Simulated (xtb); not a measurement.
H2N (SMILES [NH2-]), charge -1, singlet, at a GFN2-xTB geometry, atoms displaced at random by about 0.06 Å a coordinate; GFN2-xTB run with xtb.

Starting point, a job that works:

Here is a job for xtb.
```
$ xtb mol.xyz --gfn 2 --chrg -1 --uhf 0 --ohess --json

# file mol.xyz
3

N      0.01612223     0.06280767     0.09647968
H      0.79161569    -0.31573938    -0.42255257
H     -0.71312874    -0.30266550    -0.42622231
```

It converges to -4.00318 Eh.

Edit:
```diff
-$ xtb mol.xyz --gfn 2 --chrg -1 --uhf 0 --ohess --json
+$ xtb mol.xyz --gfn 3 --chrg -1 --uhf 0 --ohess --json
```

Task: Predict the outcome of the edited job.

Result: --gfn 3 names no method. The program accepts it and gives the same energy as the correct input, -4.00318 Eh, so here the slip does no harm.

Edit:
```diff
-$ xtb mol.xyz --gfn 2 --chrg -1 --uhf 0 --ohess --json
+$ xtb mol.xyz --gfn 2 --chrg -1 --uhf 0 --ohess --alpb waater --json
```

Task: Predict the outcome of the edited job.

Result: The solvent name is misspelt. The program stops before any SCF cycle: `-1- solv_model_loadInternalParam: solvent: 'waater' is not parametrized`.

Edit:
```diff
-$ xtb mol.xyz --gfn 2 --chrg -1 --uhf 0 --ohess --json
+$ xtb mol.xyz --gfn 2 --chrg -1 --uhf 0 --ohess --optimise --json
```

Task: What happens when this is run?

Result: An option is misspelt. The program ignores the option; the run is otherwise unchanged.
